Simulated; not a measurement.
Numerical settings for neutral tennessine, [Rn] 5f14 6d10 7s2 7p5. Calculated with a radial shooting solver on a logarithmic mesh with Libxc functionals: scalar-relativistic Kohn-Sham, PBE, spin-polarised, spherical densities, finite nucleus; open shells are filled with parallel spins first (spin-orbit coupling, left out, can overturn this in heavy ions); Fermi nuclear charge, rms radius 6.13 fm (estimated from 0.836 A^(1/3) + 0.57 fm). The defaults (mesh step 0.008 in ln r, mesh end at 40 bohr or more with all orbitals vanishing there, Anderson mixing 0.5 over 9 steps, residual threshold near 1e-9 with the energy settled to 1e-9 hartree or 1e-11 of itself, here a cap of 91 iterations) give E = -52888.659 hartree and 7p at -5.868 eV in 14 iterations. Run on one thread of a shared host, so times are rough (Arm Neoverse V1): 0.4 s of CPU time, 0.4 s wall, 14 iterations on 2440 mesh points. Changes against that run (0 stands for a change within the tolerance of the run):

setting                     iterations         converged  E (mhartree)  e(7p) (meV)  CPU (s)
mesh step in ln r 0.05              14               yes         +1.21            0     0.08
mesh step in ln r 0.2                4                no      diverged            -     0.01
mesh step in ln r 0.08               2                no      diverged            -     0.03
mesh end (bohr) 3                   14  level above zero     +4.04e+03    +3.01e+04     0.33
mesh end (bohr) 5                   14               yes          +194    +3.16e+03     0.36
residual threshold 1e-16            91                no             0            0     0.95
residual threshold 0.001            11               yes             0         -0.1     0.34
mixing 0.05                         22               yes             0            0     0.59
linear mixing, mixing 1             91                no     +3.93e+05    -9.51e+05      7.3
linear mixing, mixing 0.05          91                no         -94.8        -32.5      2.4
mixing history 3                    16               yes             0            0     0.43
iteration cap 3                      3                no      -1.2e+03         -607     0.13

Settled on a wrong energy, with an occupied level pushed above zero by the early mesh end: mesh end (bohr) 3 (+4.04 hartree). Apart from these: settings that end as converged yet miss the energy by more than 1 mhartree: mesh step in ln r 0.05 (+0.00121 hartree); mesh end (bohr) 5 (+0.194 hartree). A mesh that ends early acts as a hard wall.
